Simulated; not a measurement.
Reaction (redistribution): `CC[O][Ga]([CH3])[F]` + `[SiH3][GeH3]` → `[CH3][Ga]([F])[SiH3]` + `CC[O][GeH3]`

Program: an electronic-structure code. Geometries: PBE0-D4/def2-TZVP. ΔE: electronic, gas phase. CBS: MP2 limit from def2 TZ/QZ plus the TZ coupled-cluster correction, frozen cores. Functionals use def2-TZVPP. B3LYP here is the variant with VWN-RPA as its local correlation; programs differ in this. For Ga, Ge outer-core shells are correlated without core-valence functions, which leaves a few kJ/mol of doubt a bond. Scalar relativity is left out up to krypton. One conformer a species, not always the lowest.

```csv
level,ΔE (kcal/mol),difference from CCSD(T)/CBS
PBE-D4,9.8,-0.9
r2SCAN-D4,10.6,-0.1
PBE0-D4,10.0,-0.7
B3LYP-D4,9.8,-0.9
ωB97X-V,9.9,-0.8
ωB97M-V,9.7,-1.0
B2PLYP,10.0,-0.7
PBE,9.5,-1.2
r2SCAN,10.5,-0.2
PBE0,9.7,-1.0
B3LYP,9.2,-1.5
HF/def2-TZVPP,8.6,-2.1
MP2/def2-TZVPP,11.2,0.5
SCS-MP2/def2-TZVPP,10.3,-0.4
CCSD/def2-TZVPP,10.6,-0.1
CCSD(T)/def2-TZVPP,10.8,0.1
HF/def2-QZVPP,8.5,-2.2
MP2/def2-QZVPP,11.1,0.4
SCS-MP2/def2-QZVPP,10.3,-0.4
HF/CBS(def2),8.5,-2.2
MP2/CBS(def2),11.1,0.4
CCSD/CBS(def2),10.5,-0.2
CCSD(T)/CBS,10.7,0
```

Largest T1 diagnostic among the species: 0.014.

In def2-TZVPP, CCSD(T) changes the Hartree–Fock value by +2.2 kcal/mol (the triples alone add +0.2 kcal/mol) and MP2 changes it by +2.6 kcal/mol.

CCSD(T)/CBS has its own doubt, a few kJ/mol and more with outer-core shells, so smaller differences from it don't rank the levels.

Wall-clock times of runs on species here (8 to 14 atoms): PBE-D4/def2-TZVPP single point (4 runs), 0.8 to 2.8 s each on 2 to 4 threads, plus one NVIDIA H100 GPU for one of the runs; PBE0-D4/def2-TZVP vibrational analysis (3 runs), 26 s to 2.9 min each on 2 to 4 threads. They ran on AMD EPYC 7R13 or Arm Neoverse V1 (where recorded). Some hosts and some GPUs were shared, and the program was a development build.
